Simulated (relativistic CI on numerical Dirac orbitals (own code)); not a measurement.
**Bk5+ (5f6) in a crystal field**

Calculated by Dirac-Coulomb-Breit CI, orbitals from a KLI potential per configuration, a model potential for QED, valence Slater integrals scaled by 0.75, one configuration in a parametric crystal field (own radial code).

Field parameters in Wybourne normalisation. The field is a parameter set, without covalency.

S and J are read from ⟨S²⟩ = S(S + 1) and ⟨J²⟩ = J(J + 1) of each level; they are not fictitious spins.

D4h, B20 = 9050, B40 = -6740, B44 = 2970, B60 = 370, B64 = 4140 cm⁻¹, the lowest 16 levels:

```tsv
E (cm⁻¹)	Degeneracy	Irrep	S	J
0.0	1	A1	2.17	0.35
4772	2	E	2.56	1.14
6305	1	A2	2.53	1.39
8686	1	B1	2.73	2.14
9323	2	E	2.73	2.34
9401	1	B2	2.73	2.10
11158	1	A1	2.69	2.26
12266	1	B1	2.76	3.28
12350	2	E	2.77	3.20
13199	2	E	2.75	3.43
13279	1	B2	2.76	3.24
14022	1	A2	2.73	3.18
14415	1	A1	2.72	4.00
14999	1	A2	2.72	4.20
15469	2	E	2.70	4.52
15543	1	B1	2.71	4.53
```

D3d, B20 = 2580, B40 = 2580, B43 = 1620, B60 = 1120, B63 = -2310, B66 = 1520 cm⁻¹, the lowest 10 levels:

```tsv
E (cm⁻¹)	Degeneracy	Irrep	S	J
0.0	1	A1	2.16	0.14
5139	2	E	2.55	1.06
5750	1	A2	2.53	1.06
9370	2	E	2.73	2.08
9729	1	A1	2.72	2.08
10110	2	E	2.72	2.03
12831	1	A1	2.77	3.08
12842	1	A2	2.78	3.14
13124	2	E	2.77	3.05
13251	2	E	2.78	3.08
```

The next free-ion level lies 5339 cm⁻¹ above the lowest; the ground level cannot split, and the field only mixes in higher J.

Levels of this model without a field, named by their leading LS term (the scale mimics covalency, so terms lie below those of the real free ion): 5D_0 0, 7F_1 5339, 7F_2 9753, 7F_3 13149, 7F_4 15822, 7F_0 17383, 7F_5 17742, 7F_6 17953 cm⁻¹.
